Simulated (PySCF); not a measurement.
Choosing a molecule for a target property.

Species are written as SMILES; each is one conformer at its optimised geometry, gas phase, non-relativistic unless stated; the electronic structure was computed with PySCF and density fitting.

The conformers computed, where there is a choice (atom-mapped SMILES and torsion angles):
- `[CH2:1]=[CH:2][CH2:3][CH2:4][c:5]1[cH:6][n:7][o:8][c:9]1[SiH3:10]`: C1–C2–C3–C4 116°, C2–C3–C4–C5 -63°, C3–C4–C5–C6 -83°
- `[SiH3:1][Si@@H:2]([SiH2:3][PH2:4])[n:5]1[cH:6][cH:7][cH:8][cH:9]1`: Si1–Si2–Si3–P4 -152°, Si1–Si2–N5–C6 -80°, H–P4–Si3–Si2 -43°, H–P4–Si3–Si2 50°
- `[cH:1]1[cH:2][cH:3][c:4]([C@@H:5]2[CH2:6][CH2:7][SiH2:8]2)[n:9][cH:10]1`: C3–C4–C5–C6 -133°
- `[CH2:1]=[C:2]([CH3:3])[SiH2:4][P:5]([SiH3:6])[SiH2:7][C:8]#[N:9]`: C1–C2–Si4–P5 106°, C2–Si4–P5–Si6 -167°, Si4–P5–Si7–C8 -46°

The conformers of `CO[C@@H]1O[SiH2]O[C@@]1(C)CF` aren't listed.

Task: Wanted: HOMO–LUMO gap between 6.4 eV and 8 eV (PBE0/pcSseg-1) and HOMO energy below -7.7 eV (PBE0/pcSseg-1), at GFN2-xTB geometries. Which candidate meets both?
A. `C=CCCc1cnoc1[SiH3]`
B. `N#S(F)(F)F`
C. `CO[C@@H]1O[SiH2]O[C@@]1(C)CF`
D. `C1=CC=C([C@@H]2CC[SiH2]2)N=C1`
E. `[SiH3][Si@@H]([SiH2]P)n1cccc1`

Result: B. Computed values:
```csv
species,HOMO–LUMO gap,HOMO energy
[SiH3][Si@@H]([SiH2]P)n1cccc1,5.26 eV,-6.28 eV
C1=CC=C([C@@H]2CC[SiH2]2)N=C1,6.18 eV,-6.87 eV
C=CCCc1cnoc1[SiH3],6.65 eV,-7.36 eV
N#S(F)(F)F,7.58 eV,-10.24 eV
CO[C@@H]1O[SiH2]O[C@@]1(C)CF,8.50 eV,-7.98 eV
```

Task: Wanted: smallest rotational constant below 0.45 GHz (GFN2-xTB) and dipole moment below 3 D (PBE0/pcSseg-1), at GFN2-xTB geometries. Which candidate meets both?
A. `C=CCCc1cnoc1[SiH3]`
B. `N#S(F)(F)F`
C. `[SiH3][Si@@H]([SiH2]P)n1cccc1`
D. `C=C(C)[SiH2]P([SiH3])[SiH2]C#N`

Result: C. Computed values:
| species | smallest rotational constant | dipole moment |
| --- | --- | --- |
| [SiH3][Si@@H]([SiH2]P)n1cccc1 | 0.397 GHz | 1.35 D |
| C=C(C)[SiH2]P([SiH3])[SiH2]C#N | 0.504 GHz | 2.76 D |
| C=CCCc1cnoc1[SiH3] | 0.758 GHz | 3.32 D |
| N#S(F)(F)F | 4.344 GHz | 1.09 D |

Run times: 6 timed runs behind this (PBE0/pcSseg-1 NMR shielding; inputs of 5 to 21 atoms) needed 4.7 s to 1.9 min of wall time each (median 1.8 min), on one thread of Arm Neoverse N1 or Arm Neoverse V1 (where recorded). Some hosts were shared with other jobs.
